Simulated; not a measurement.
def2 core potentials replace the inner electrons of Sn.

**football cage [(HSn)11(2,2,2-trifluoroethylSn)O14(OH)6]2+, five-coordinate site (charge 2, multiplicity 1)**

Level of theory: PBE0-D3(BJ)/def2-SVP // PBE-D3(BJ)/def2-SVP run with an electronic-structure code.

```json
{
 "HOMO": "-13.48 eV",
 "LUMO": "-7.54 eV",
 "HOMO–LUMO gap": "5.94 eV",
 "vertical electron affinity (Delta-SCF)": "6.51 eV",
 "total_energy": "-4460.3724 Ha"
}
```

```xyz
56

Sn     2.6242     0.0028     0.0752
Sn     1.0316     2.8616     0.3780
Sn    -2.2058     2.9015    -0.2173
Sn    -3.9026     0.1158     0.2066
Sn    -2.3029    -2.7419    -0.0959
Sn     0.9355    -2.7860     0.4933
O      1.9303     1.3737     1.5471
O     -0.7859     2.9874     1.3819
O     -3.0962     1.6948     1.3039
O     -3.1502    -1.4414     1.3705
O     -0.8823    -2.8072     1.5048
O      1.8872    -1.2874     1.6066
Sn     1.2144     0.0882     3.1239
Sn    -1.7114     1.8428     2.9461
Sn    -1.7706    -1.5668     3.0184
O     -0.7124     0.1040     2.2160
O      0.1712     1.7600     3.9994
O     -2.6464     0.1732     3.9415
O      0.0994    -1.4821     4.0929
O      1.8848     1.5699    -1.0803
O     -0.3828     2.9226    -1.2198
O     -3.1413     1.3982    -1.3170
O     -3.1857    -1.2557    -1.2621
O     -0.4877    -2.8757    -1.1009
O      1.8045    -1.5689    -1.0099
Sn     0.5113     1.6747    -2.7355
Sn    -2.4781     0.0300    -2.8440
Sn     0.4468    -1.7201    -2.6662
O     -0.5605     0.0144    -1.9288
O     -1.3680     1.6179    -3.7940
O     -1.4111    -1.6125    -3.7501
O      1.4222    -0.0621    -3.6592
H      1.9045     4.3227     0.5324
H     -3.0255     4.3876    -0.4141
H     -5.6094     0.1460     0.2817
H     -3.1773    -4.2043    -0.2259
H      1.7603    -4.2678     0.7017
H      2.5899     0.0864     4.1517
H     -2.4467     3.1024     3.8509
H     -2.5474    -2.7661     3.9693
H      0.4494     2.3026     4.7619
H     -3.4315     0.1978     4.5218
H      0.4139    -2.0968     4.7833
H      1.2842     2.8794    -3.6819
H     -3.8547     0.0290    -3.8678
H      1.1793    -2.9958    -3.5491
H     -1.5891     2.0869    -4.6215
H     -1.7107    -2.2049    -4.4663
H      2.3964    -0.0911    -3.7687
C      4.7627    -0.0383    -0.2246
C      5.0702    -0.6585    -1.5744
F      4.3051    -0.0633    -2.5598
F      6.3505    -0.4987    -1.9170
F      4.7790    -1.9751    -1.5965
H      5.2478    -0.6158     0.5846
H      5.1178     1.0092    -0.1970
```
Charge +2, spin multiplicity 1.
